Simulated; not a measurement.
Basis sets compared for (Me)3Zr-O-SiH3 (C₃H₁₂OSiZr). Total charge 0; singlet. Geometry PBE0-D4/def2-SVP. The program on 4 threads of Arm Neoverse V2 on a shared host; times are rough, and most runs start from earlier orbitals.

```xyz
18

Zr    0.106   -0.253   -0.275
C     1.648   -1.595    0.591
C    -1.575   -1.509   -0.993
C     1.018    0.785   -2.012
O    -0.490    1.025    1.053
Si   -1.001    2.116    2.197
H     2.417   -1.053    1.170
H     2.167   -2.140   -0.221
H     1.201   -2.353    1.262
H    -1.902   -1.188   -2.001
H    -2.464   -1.499   -0.338
H    -1.237   -2.560   -1.079
H     0.864    0.190   -2.932
H     0.611    1.794   -2.198
H     2.110    0.890   -1.868
H     0.159    2.918    2.690
H    -2.014    3.039    1.603
H    -1.618    1.393    3.350
```

In the def2 sets Zr takes a core potential; there is no spin–orbit coupling.

Binding counts from free atoms (Zr triplet, C triplet, O triplet, Si triplet, H doublet) in the same basis, without a counterpoise term.

```tsv
level	functions	energy (Eh)	HOMO (eV)	LUMO (eV)	binding per atom (eV)	wall time
PBE-D4/def2-SVP	165	-532.7639	-5.97	-1.60	–	1.7 s
PBE-D4/def2-TZVP	273	-533.1080	-6.11	-1.76	–	3 s
BLYP-D4/def2-TZVP	273	-533.4039	-5.98	-1.65	3.87	3.9 s
PBE0-D4/def2-SVP	165	-532.7971	-7.35	-0.66	3.88	2.4 s
PBE0-D4/def2-TZVP	273	-533.1347	-7.42	-0.79	3.86	4.7 s
```

**Question.** Estimate the rows for PBE-D4/def2-TZVPD, BLYP-D4/def2-TZVPD, PBE0-D4/def2-TZVPD.

**Answer.** 
```tsv
level	functions	energy (Eh)	HOMO (eV)	LUMO (eV)	binding per atom (eV)	wall time
PBE-D4/def2-TZVPD	342	-533.1095	-6.12	-1.78	–	4.7 s
BLYP-D4/def2-TZVPD	342	-533.4055	-5.99	-1.67	3.87	6.5 s
PBE0-D4/def2-TZVPD	342	-533.1361	-7.43	-0.79	3.86	7 s
```
